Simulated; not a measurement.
The numbers below are computed, except where a source is named.
U I, 92 electrons, occupied as [Rn] 5f5 6d1 (not the ground configuration). Level of theory: Dirac Kohn-Sham, PBE, spin-unpolarised, spherical densities, finite nucleus; open shells fill j = l - 1/2 first; Fermi nuclear charge, rms radius 5.8571 fm (a radial shooting solver on a logarithmic mesh with Libxc functionals).

Normalised radial functions P(r) = r R(r) (large component), r in bohr:

r,5d5/2
0.003003,0.0003
0.004409,0.0010
0.006421,0.0028
0.009352,0.0077
0.01373,0.0206
0.02,0.0514
0.02936,0.1197
0.04276,0.2408
0.06227,0.3990
0.09143,0.4751
0.1332,0.2417
0.1955,-0.3424
0.2847,-0.6802
0.4147,-0.1161
0.6088,0.9196
0.8867,1.2001
1.302,0.6656
1.896,0.1816
2.762,0.0218
4.054,0.0008
5.905,0.0000
8.669,0.0000
12.63,0.0000
18.39,0.0000
27,0.0000
39.32,0.0000
57.73,0.0000
84.08,0.0000

5d5/2: eigenvalue -90.014 eV, 2 radial nodes at r = 0.159, 0.433 bohr, <r> = 0.900 bohr, 90 % of the charge inside 1.31 bohr.

Empty levels of this run are not shown, since the potential may be unsettled where no density lies.

Cost: the run behind this took 1.2 s on one thread (processor not recorded).
